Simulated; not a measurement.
`C#[C][Hf]([OH])([F])[F]` and `[OH][Hf]([F])([F])[SH]` differ in one atom or group.

PBE0-D4/def2-TZVP geometries, multiplicity 1. Each molecule was computed in one conformer, which needn't be the lowest.

Elements past krypton have def2 core potentials.

| property | `C#[C][Hf]([OH])([F])[F]` |
| --- | --- |
| LUMO energy (ωB97M-V/def2-TZVPP) / eV | 0.83 |
| size of the dipole moment (PBE/def2-TZVPP) / D | 2.33 |
| HOMO–LUMO gap (PBE0/def2-TZVPP) / eV | 7.09 |
| zero-point energy (PBE0-D4/def2-TZVP) / kJ/mol | 90.3 |
| HOMO energy (ωB97M-V/def2-TZVPP) / eV | -10.57 |
| HOMO energy (PBE0/def2-TZVPP) / eV | -8.33 |

(1) What does the change do to each property? (Estimate.)

## Answers

(1) Computed: 
| property | `[OH][Hf]([F])([F])[SH]` | shift |
| --- | --- | --- |
| LUMO energy (ωB97M-V/def2-TZVPP) / eV | 0.64 | -0.19 |
| size of the dipole moment (PBE/def2-TZVPP) / D | 3.23 | 0.90 |
| HOMO–LUMO gap (PBE0/def2-TZVPP) / eV | 6.88 | -0.21 |
| zero-point energy (PBE0-D4/def2-TZVP) / kJ/mol | 65.4 | -24.9 |
| HOMO energy (ωB97M-V/def2-TZVPP) / eV | -9.94 | 0.63 |
| HOMO energy (PBE0/def2-TZVPP) / eV | -7.78 | 0.55 |

With PBE0 the HOMO rises by 0.55 eV and the LUMO rises by 0.36 eV, so the gap narrows by about 0.19 eV. PBE moves the HOMO by 0.57 eV and ωB97M-V by 0.63 eV. The zero-point energy changes by -24.9 kJ/mol with -3 modes. Dipoles are sizes alone; their direction can turn.

Positive LUMOs are unbound, so they and the gaps depend on the basis.

Wall times of runs on species here (7 to 8 atoms): PBE0-D4/def2-TZVPP single point (2 runs), 2.8 s each; B97M-V/def2-TZVPP single point (2 runs), 8 to 8.5 s each; wB97M-V/def2-TZVPP single point (2 runs), 11 s each; PBE0-D4/def2-TZVP relaxation (2 runs), 40 to 67 s each; PBE0-D4/def2-TZVP vibrational analysis (2 runs), 84 s to 1.8 min each. They ran on 4 threads of Arm Neoverse V2. The hosts were shared with other jobs. The program was a development build.
